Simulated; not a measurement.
Consider the redistribution: `C[O][W](=[O])(=[O])[Cl]` + `[OH][Hf]([F])([Cl])[Cl]` → `[O]=[W](=[O])([F])[Cl]` + `C[O][Hf]([OH])([Cl])[Cl]`.

Isolated molecules relaxed with PBE0-D4/def2-TZVP; ΔE leaves out vibrations. CBS: MP2 limit from def2 TZ/QZ plus the TZ coupled-cluster correction, frozen cores. Functionals use def2-TZVPP. B3LYP here is the variant with VWN-RPA as its local correlation; programs differ in this. def2 core potentials past Kr. For Hf, W outer-core shells are correlated without core-valence functions, which leaves a few kJ/mol of doubt a bond. One conformer a species, not always the lowest.

Q: Is it downhill or uphill in electronic energy at CCSD(T)/CBS, and by how much? (An estimate is asked.)

A: Computed: Uphill: ΔE = +26.6 kJ/mol.

Q: What do these levels give: B3LYP-D4, ωB97X-V, ωB97M-V, B2PLYP, PBE, PBE0, B3LYP, HF/def2-TZVPP, MP2/def2-TZVPP, SCS-MP2/def2-TZVPP, SCS-MP2/def2-QZVPP, CCSD/CBS(def2)? (Best estimate.)

A: Computed: B3LYP-D4 28.3, ωB97X-V 26.1, ωB97M-V 25.4, B2PLYP 25.8, PBE 26.1, PBE0 26.5, B3LYP 26.8, HF/def2-TZVPP 28.5, MP2/def2-TZVPP 24.2, SCS-MP2/def2-TZVPP 23.3, SCS-MP2/def2-QZVPP 23.9, CCSD/CBS(def2) 26.4 kJ/mol.

Largest T1 diagnostic among the species: 0.022, so the coupled-cluster value is less sure than usual.

In def2-TZVPP, CCSD(T) changes the Hartree–Fock value by −3.1 kJ/mol (the triples alone add +0.2 kJ/mol) and MP2 changes it by −4.4 kJ/mol.

Wall times of runs on species here (5 to 10 atoms): PBE0-D4/def2-TZVPP single point (4 runs), 2.1 to 4.7 s each on 2 to 4 threads, plus one NVIDIA H100 GPU for one of the runs; PBE0-D4/def2-TZVP vibrational analysis (3 runs), 33 s to 2.9 min each on 2 to 4 threads. They ran on AMD EPYC 7R13 or Arm Neoverse V2 (where recorded). Some hosts and some GPUs were shared, and the program was a development build.
